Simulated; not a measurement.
All-electron atom: Es XLVI in [Kr] 4d10 4f8 (the NIST ground configuration).

Calculated with a radial shooting solver on a logarithmic mesh with Libxc functionals: scalar-relativistic Kohn-Sham, LDA (Slater exchange, VWN5 correlation), spin-polarised, spherical densities, finite nucleus; open shells are filled with parallel spins first (spin-orbit coupling, left out, can overturn this in heavy ions); Fermi nuclear charge, rms radius 5.85 fm (estimated from 0.836 A^(1/3) + 0.57 fm).

Energy parts (hartree):
| part | energy |
|---|---|
| total | -32548.3775 |
| kinetic | 39777.3137 |
| electron-nucleus | -79795.0439 |
| Hartree | 7915.3600 |
| exchange-correlation | -446.0073 |

Orbitals (lengths in bohr, moments of r in powers of bohr; <r^-3> diverges for s and p1/2; r(90%) holds 90 % of the orbital's charge):
orbital  occ.  eigenvalue (hartree)      <r^2>  r(90%)  <r^-3>
1s up       1             -5173.845  0.0002116  0.0228       -
1s down     1             -5173.846  0.0002116  0.0228       -
2s up       1             -1051.653   0.003127  0.0802       -
2s down     1             -1051.630   0.003127  0.0802       -
2p up       3             -863.0929   0.002916  0.0799   65320
2p down     3             -863.0709   0.002915  0.0799   65330
3s up       1             -321.9574    0.01994   0.194       -
3s down     1             -321.5896    0.01992   0.194       -
3p up       3             -270.3378    0.02198   0.206   16450
3p down     3             -269.9418    0.02195   0.206   16490
3d up       5             -230.7138    0.01837   0.194    1702
3d down     5             -230.3962    0.01833   0.194    1706
4s up       1             -130.9321    0.08562   0.392       -
4s down     1             -130.4207    0.08579   0.393       -
4p up       3             -113.2847    0.09935   0.425    4963
4p down     3             -112.8153    0.09961   0.425    4940
4d up       5             -97.85517     0.1029   0.438   492.9
4d down     5             -97.39156     0.1033   0.439   490.0
4f up       7             -83.14503    0.08935   0.420   119.6
4f down     1             -82.60060    0.08987   0.421   119.2
5s up       0             -69.36532     0.2770   0.692       -
5s down     0             -69.13129     0.2782   0.694       -
5p up       0             -62.09514     0.3203   0.746    1932
5p down     0             -61.89010     0.3218   0.748    1920

The highest occupied level is 4f down at -2247.7 eV. The electron density at the nucleus is 1.247e+07 e/bohr^3 (large components only). For comparison, the ionisation energy in NIST's Atomic Spectra Database is 2220 eV (theoretical). In exact Kohn-Sham theory the highest level is minus the ionisation energy, but local and semilocal functionals leave it too shallow, through self-interaction and a potential that decays too fast; potentials with the right tail come closer.

The calculation behind this took 0.23 s of wall time on one thread (processor not recorded).
